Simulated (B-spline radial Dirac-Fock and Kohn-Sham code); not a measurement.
**Form factor and incoherent scattering function of Sg⁷⁵⁺**

System: the Sg⁷⁵⁺ ion, 1s2 2s2 2p6 3s2 3p6 3d10 4s2 4p1 (predicted ground configuration).

The run's input, task.json:

```json
{"items": [{
  "Z": 106,
  "q": 75,
  "cfg": [[1, 0, 2], [2, 0, 2], [2, 1, 6], [3, 0, 2], [3, 1, 6], [3, 2, 10], [4, 0, 2], [4, 1, 1]],
  "A": 269,
  "rrms": 5.9666,
  "do": ["scatter"],
  "s": [0.0, 0.05, 0.06, 0.07, 0.09, 0.1, 0.13, 0.15, 0.19, 0.22, 0.27, 0.33, 0.4, 0.49, 0.59, 0.72, 0.87, 1.06, 1.29, 1.56, 1.9, 2.3, 2.79],
  "pz": [0, 0.1, 0.2, 0.3, 0.4, 0.5, 0.6, 0.8, 1.0, 1.2, 1.4, 1.6, 1.8, 2.0, 2.5, 3.0, 4.0, 5.0, 7.0, 10.0, 15.0, 20.0, 30.0, 40.0, 60.0, 100.0],
  "hv_scatter": [2000, 5000, 8047.8, 10000, 17479.3, 30000, 50000, 200000]
}]}
```

Run with: `python xray_run.py task.json out`

Model: relativistic Hartree-Fock (Dirac-Fock) wave functions, averaged over the configuration. Program: a radial B-spline solver. f₀ is the Fourier transform of the spherical electron density, S the Waller-Hartree incoherent function, and s = sin θ/λ. The electron scattering factor follows from the Mott-Bethe formula f_e = 0.023934 Å⁻¹·(Z − f₀)/s².

```csv
s (Å⁻¹),f₀,S,f_e (Å)
0,31.000,0.000,–
0.05,30.991,0.010,718.106
0.06,30.987,0.014,498.711
0.07,30.982,0.019,366.423
0.09,30.971,0.032,221.697
0.1,30.964,0.039,179.591
0.13,30.940,0.066,106.302
0.15,30.920,0.088,79.866
0.19,30.871,0.141,49.810
0.22,30.827,0.189,37.173
0.27,30.741,0.282,24.709
0.33,30.614,0.418,16.568
0.4,30.436,0.608,11.303
0.49,30.161,0.896,7.560
0.59,29.797,1.270,5.239
0.72,29.240,1.824,3.544
0.87,28.492,2.539,2.451
1.06,27.411,3.517,1.674
1.29,25.954,4.745,1.151
1.56,24.123,6.174,0.805
1.9,21.772,7.890,0.558
2.3,19.114,9.766,0.393
2.79,16.193,11.868,0.276
```

f₀ starts at the number of electrons, 31. The sum of ⟨r²⟩ over the electrons is 0.4865 bohr². For an ion f_e diverges as s goes to zero, because of the net charge.

Values without a named source are computed, but for edge energies of neutral atoms, which are taken from tables.
